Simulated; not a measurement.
`B[SiH](C)Cl` + `[AlH2][O]C=S` → `C[SiH](Cl)OC=S` + `[BH2][AlH2]`  (redistribution)

Isolated molecules relaxed with PBE0-D4/def2-TZVP; ΔE leaves out vibrations. CBS: MP2 limit from def2 TZ/QZ plus the TZ coupled-cluster correction, frozen cores. This one scheme is used for every species. Functionals use def2-TZVPP. One conformer a species, not always the lowest.

```tsv
level	ΔE (kJ/mol)
ωB97M-V	47.2
r2SCAN	50.8
MP2/def2-TZVPP	51.2
HF/CBS(def2)	46.3
```

Task: What does CCSD(T)/CBS give? (An estimate is asked.)

Result: Computed: +48.2 kJ/mol. The listed levels differ from it by -1.0, 2.6, 3.0, -1.9 kJ/mol.

Largest T1 diagnostic among the species: 0.018.

CCSD(T)/CBS has its own doubt, a few kJ/mol and more with outer-core shells, so smaller differences from it don't rank the levels.

Wall-clock times of runs on species here: CCSD(T)/def2-TZVPP single point (4 runs), 2.7 s to 3 min each. They ran on 2 to 4 threads of various AMD EPYC, Arm Neoverse and Intel Xeon processors. Shared hosts; development build.
